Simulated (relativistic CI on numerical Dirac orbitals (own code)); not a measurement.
## Sensitivity of the levels of Mt XXXII to α and to the nuclear radius

Method of calculation: Dirac-Coulomb-Breit CI, KLI orbitals optimised for each configuration, derivatives by finite differences, unscaled Slater integrals, QED left out (own radial code, finite nucleus).

Configuration list (outside the closed core [Kr] 4d10 4f14 5s2): 5p6 5d10, 5p6 5d9 5f, 5p6 5d9 6s, 5p5 5d10 5f, 5p6 5d9 6p. Double excitations out of closed p, d and f shells are left out; levels of such configurations are missing from the list, as are those of other unlisted configurations, and high levels can miss mixing partners.

With x = (α/α₀)² − 1 an excitation energy changes as ω = ω₀ + qx; K = 2q/ω₀ is the relative enhancement. Terms are leading LS components, so labels can repeat. The field-shift factor is F = δν/δ⟨r²⟩ for the transition from the lowest level.

Lowest level 5p6 5d10 1S_0.

```csv
Level,ω₀ (cm⁻¹),q (cm⁻¹),F (GHz/fm²)
5p6 5d9 5f 3P°_0,1474608,-10860,220
5p6 5d9 5f 3P°_1,1494641,-5983,224
5p6 5d9 5f 3H°_5,1521563,-11660,224
5p6 5d9 5f 3D°_2,1523723,-8834,227
5p6 5d9 5f 3F°_3,1541560,-10500,228
5p6 5d9 5f 3G°_4,1545632,-11400,226
5p6 5d9 5f 3H°_6,1568306,39300,252
5p6 5d9 5f 1D°_2,1574591,38940,252
5p6 5d9 5f 3F°_4,1598711,39200,255
5p6 5d9 5f 3G°_5,1610309,38680,256
5p6 5d9 5f 3D°_3,1617397,38210,256
5p6 5d9 5f 3D°_1,1661773,102900,273
5p6 5d9 6s 3D_3,1703392,-1.406e+06,8930
5p6 5d9 6s 1D_2,1715144,-1.394e+06,8860
5p6 5d9 5f 3H°_4,1762125,236500,307
5p6 5d9 5f 3F°_2,1773957,238400,311
5p6 5d9 5f 3G°_3,1807414,237800,312
5p6 5d9 5f 3D°_2,1812785,284000,335
5p6 5d9 5f 3H°_5,1832687,287900,337
5p6 5d9 5f 3F°_3,1850441,285000,339
5p6 5d9 5f 3G°_4,1854780,288100,339
5p6 5d9 6s 3D_1,1952325,-1.154e+06,9020
5p6 5d9 6s 3D_2,1959892,-1.148e+06,8970
```

At this charge energies of transitions that change n are usually good to better than 1 %, and those within a shell (Δn = 0) to a few per cent.

Which transition from the lowest level has the largest |K|?

5p6 5d9 6s 3D_3 at 1703392 cm⁻¹, K = -1.65.
